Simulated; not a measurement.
Reactions of `O[SiH2][SiH](Cl)Cl`.

Gas-phase electronic energies from the program, PBE0-D4/def2-TZVP geometries. CBS: MP2 limit from def2 TZ/QZ plus the TZ coupled-cluster correction, frozen cores. This one scheme is used for every species. DFT in def2-TZVPP. Each species was taken in one conformer, which may not be the lowest.

```tsv
reaction	CCSD(T)/CBS(def2) (kJ/mol)
`O[SiH2][SiH](Cl)Cl` + `O[SiH2]F` → `O[SiH](F)[SiH](Cl)Cl` + `O[SiH3]`	9
`O[SiH2][SiH](Cl)Cl` + H₂O → `O[SiH2][SiH](O)Cl` + HCl	?
`O[SiH2][SiH](Cl)Cl` + H₂O → `O[SiH](Cl)Cl` + `O[SiH3]`	-113
`O[SiH2][SiH](Cl)Cl` + `[SiH3]P` → `O[SiH2]P[SiH3]` + `Cl[SiH2]Cl`	?
`O[SiH2][SiH](Cl)Cl` + H–F → `F[SiH2][SiH](Cl)Cl` + H₂O	?
`O[SiH2][SiH](Cl)Cl` + CH₄ → `C[SiH](Cl)[SiH2]O` + HCl	98
`O[SiH2][SiH](Cl)Cl` → `O[SiH](Cl)Cl` + `[SiH2]`	204
`O[SiH2][SiH](Cl)Cl` + `CC(O)=S` → `CC(=S)O[SiH2]O` + `Cl[SiH2]Cl`	-83
`O[SiH2][SiH](Cl)Cl` + `[NH2][AlH2]` → `O[SiH2][NH][AlH2]` + `Cl[SiH2]Cl`	-79
`O[SiH2][SiH](Cl)Cl` + H₂ → `O[SiH2][SiH2]Cl` + HCl	80
```

Q: Fill in the missing values. (An estimate is asked.)

A: the program gave: `O[SiH2][SiH](Cl)Cl` + H₂O → `O[SiH2][SiH](O)Cl` + HCl: +4.7 kJ/mol; `O[SiH2][SiH](Cl)Cl` + `[SiH3]P` → `O[SiH2]P[SiH3]` + `Cl[SiH2]Cl`: -37.6 kJ/mol; `O[SiH2][SiH](Cl)Cl` + H–F → `F[SiH2][SiH](Cl)Cl` + H₂O: -36.9 kJ/mol.

Largest T1 diagnostic: 0.017, for `CC(O)=S`.

Wall-clock times of runs on species here: PBE0-D4/def2-TZVP vibrational analysis (16 runs), 0.15 s to 2.4 min each. They ran on 2 to 4 threads of various AMD EPYC, Arm Neoverse and Intel Xeon processors (where recorded). Some shared hosts; development build.
